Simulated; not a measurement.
Basis sets compared for [(Me)3Hf]2S (C6H18Hf2S). Charge 0, multiplicity 1. Geometry r2SCAN-D4/def2-SVP. The program on 4 threads of Arm Neoverse V2 on a shared host; times are rough, and most runs start from earlier orbitals.

```
atom   x (Å)   y (Å)   z (Å)
 Hf1   1.030  -0.206   1.641
  C2   1.215  -0.781   3.766
  C3   2.979   0.651   1.041
  C4   0.718  -2.084   0.515
  S5  -0.864   1.304   1.286
 Hf6  -1.424   0.807  -1.046
  C7   0.421   0.455  -2.216
  C8  -2.452   2.512  -2.002
  C9  -2.754  -0.943  -1.292
 H10   2.033  -1.518   3.896
 H11   1.452   0.086   4.412
 H12   0.291  -1.242   4.161
 H13   2.894   1.600   0.480
 H14   3.587   0.861   1.944
 H15   3.563  -0.051   0.415
 H16   0.405  -2.884   1.216
 H17  -0.047  -2.044  -0.284
 H18   1.661  -2.416   0.038
 H19   1.339   0.303  -1.616
 H20   0.611   1.327  -2.873
 H21   0.315  -0.432  -2.870
 H22  -1.831   3.427  -2.015
 H23  -2.704   2.270  -3.054
 H24  -3.400   2.765  -1.489
 H25  -3.772  -0.598  -1.563
 H26  -2.852  -1.562  -0.382
 H27  -2.412  -1.609  -2.109
```

In the def2 sets Hf takes a core potential; there is no spin–orbit coupling.

Binding counts from free atoms (Hf triplet, C triplet, S triplet, H doublet) in the same basis, without a counterpoise term.

```json
{"level": "PBE-D4/def2-SVP", "functions": "256", "energy (Eh)": "-733.0167", "HOMO (eV)": "-5.97", "LUMO (eV)": "-2.16", "binding per atom (eV)": "4.03", "wall time": "4.9 s"}
{"level": "PBE0-D4/def2-SVP", "functions": "256", "energy (Eh)": "-733.0368", "HOMO (eV)": "-7.26", "LUMO (eV)": "-1.37", "binding per atom (eV)": "3.99", "wall time": "8.5 s"}
```

**Question.** Estimate the rows for PBE-D4/def2-TZVP, PBE0-D4/def2-TZVP (with forces).

**Answer.** 
```
                          level  functions  energy (Eh)  HOMO (eV)  LUMO (eV)  binding per atom (eV)  wall time
               PBE-D4/def2-TZVP        411    -733.4469      -6.09      -2.28                   4.03      7.5 s
PBE0-D4/def2-TZVP (with forces)        411    -733.4602      -7.35      -1.44                   3.98       24 s
```
